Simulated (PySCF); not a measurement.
Question: Give a GFN2-xTB geometry of `C(C[C@@H](S(=O)([O-])=O)C)C#N`. (Charge -1.)

Answer: 
```
atom  x, y, z in Å
C1    -1.4933    1.0657   -0.9452
C2    -0.4154    0.0985   -0.5220
C3     0.5794    0.7012    0.4459
C4     1.7248   -0.2784    0.7382
C5     2.6817   -0.3141   -0.3217
N6     3.4638   -0.3121   -1.1615
S7    -1.3153   -1.2188    0.4158
O8    -0.3165   -2.2571    0.7064
O9    -2.3747   -1.6786   -0.4726
O10   -1.7964   -0.5375    1.6155
H11   -2.2107    0.5396   -1.5696
H12   -2.0143    1.4043   -0.0513
H13   -1.0953    1.9284   -1.4852
H14    0.0669   -0.3837   -1.3718
H15    0.0319    0.8781    1.3750
H16    0.9741    1.6570    0.0760
H17    1.2573   -1.2720    0.8516
H18    2.2433   -0.0142    1.6649
```

Orientation and origin are arbitrary. Atoms count from 1 in this order. The C–C distances run from 1.428 Å (C4–C5, drawn single) to 1.535 Å (C3–C4, drawn single), a spread of 0.107 Å. Of the pairs four or more bonds apart, O8···H17 is among the closest relative to their van der Waals radii: 1.86 Å, 68 % of the sum of Bondi's values. S7 (sulfonyl sulfur) is distorted tetrahedral (angles from 104.1° to 114.1°).

Bonds between heavy atoms (Å): C1–C2 1.509, C2–C3 1.513, C3–C4 1.535, C4–C5 1.428, C5≡N6 1.148, C2–S7 1.851, S7=O8 1.470, S7=O9 1.457, S7–O10 1.461.

Computed geometry: GFN2-xTB, gas phase.

Point group: C1 (no symmetry element, even within 0.4 Å). No frequency check. Torsions: C1–C2–C3–C4 -175°, C2–C3–C4–C5 78°, C1–C2–S7–O8 174°.

One conformer stands for the species.

Timing: the PBE0/pcSseg-1 NMR shielding run behind this (18 atoms in its input) needed 68 s (wall time) on one thread (processor not recorded).
